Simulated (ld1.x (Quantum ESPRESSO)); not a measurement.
# Before and after: TM potential for radium

ld1.x (Quantum ESPRESSO) 7.5 input, shortened:

```
&input
   title='Ra', zed=88., rel=2, dft='PBE', iswitch=3,
   config='[Rn] 6d1 7s1 7p0', rel_dist='average'
 /
 &inputp
   pseudotype=2, tm=.true., lloc=-1, rcloc=2.45,
   nlcc=.false.
 /
3
7S  1  0   1.00   0.00  3.00  3.00  0.0
7P  2  1   0.00   0.00  3.70  3.70  0.0
6D  3  2   1.00   0.00  4.20  4.20  0.0
 &test
   configts(1)='6d1 7s1 7p0'
 /
```

Open shells are filled in proportion to 2j + 1 (rel_dist='average').

Change: local potential all-electron potential smoothed inside 3.38 bohr (lloc = -1).

Cutoffs: the cutoffs (Ry, on a coarse ladder) from which the occupation-weighted sum of valence levels, in a spherical-Bessel basis at the reference potential, stays within 10 and 1 mRy of its value at 400 Ry; they do not see the model core or the augmentation charge, which bear on the density cutoff. Errors are all-electron minus pseudo energies relative to the spin-unpolarised reference configuration.

Task: What does the change do?

Result: Both files are so soft that the ladder of cutoffs tells neither apart; both files keep a bound ghost (p, s); the number of tests that count goes from 7 to 5; the errors of the 5 common tests hardly move; the range in which the p1/2 phases agree narrows (upper end 1.2 → -0.0); the range in which the p3/2 phases agree narrows (upper end 1.8 → 0.0).

```csv
quantity,base,changed
"cutoff, loose",8 Ry,8 Ry
"cutoff, tight",10 Ry,10 Ry
bound ghosts,"s, p1/2, p3/2","s, p3/2"
"tests counted (converged, no solver errors)",7 of 7,5 of 7
"error for 6d0 7s2 7p0, meV [ΔE -1.98 eV]",+110,+106
"error for 6d0 7s1 7p0, meV [ΔE 3.46 eV]",+122,+108
"error for 6d0 7s1.5 7p0, meV [ΔE 0.19 eV]",+109,+100
"error for 6d1 7s0 7p0, meV [ΔE 5.10 eV]",+80,+80
"error for 6d0.5 7s1.5 7p0, meV [ΔE -0.99 eV]",+19,+18
s: phases at 4.56 bohr within 0.05 rad from the reference energy up to (Ry; the scan ends near 5),0.7,1.2
p1/2: phases at 4.56 bohr within 0.05 rad from the reference energy up to (Ry; the scan ends near 5),1.2,-0.0
p3/2: phases at 4.56 bohr within 0.05 rad from the reference energy up to (Ry; the scan ends near 5),1.8,0.0
d3/2: phases at 4.56 bohr within 0.05 rad from the reference energy up to (Ry; the scan ends near 5),0.9,0.7
d5/2: phases at 4.56 bohr within 0.05 rad from the reference energy up to (Ry; the scan ends near 5),1.0,3.8
```

Base: The cutoffs count occupied waves only; the empty 7p level needs 15 Ry at the loose tolerance. Changed file: Tests not counted: 6d0 7s1 7p1 (solver errors, printed error -467 meV); 6d0 7s0 7p2 (solver errors, printed error -5.5 eV). A true bound ghost makes a file unfit for plane-wave use even where its test errors are small: the radial tests pick states by their node count and pass the ghost by. Where a test does run into it, the solver fails or the error is huge.

Timing: of two timed runs behind this, the shorter took 2.1 s of wall time and the longer 2.5 s, on one thread (processor not recorded).
